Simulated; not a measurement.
Results at the PBE0-D4/def2-TZVP geometry: LUMO energy (PBE0/def2-TZVPP) -0.15 eV; HOMO energy (B3LYP/def2-TZVPP) -6.90 eV; LUMO energy (B3LYP/def2-TZVPP) -0.36 eV.

Each molecule was computed in one conformer, which needn't be the lowest.

**Question.** Which molecule gave them?
A. `C1[SiH2]CS1`
B. `[SiH3][Ga]1[CH2][CH2]1`
C. `[CH3][GeH2][SiH2]P`
D. `[CH3][GeH]([SiH3])[PH2]`

**Answer.** D. The others give `[SiH3][Ga]1[CH2][CH2]1`: -1.75, -5.63, -1.96; `[CH3][GeH2][SiH2]P`: -0.04, -7.32, -0.23; `C1[SiH2]CS1`: -0.38, -6.22, -0.59.

B3LYP here is the variant with VWN-RPA as its local correlation; programs differ in this.

Wall time of a run on species here: PBE0-D4/def2-TZVP vibrational analysis, 72 s. It ran on 2 threads of AMD EPYC 9R45. Shared host; development build.
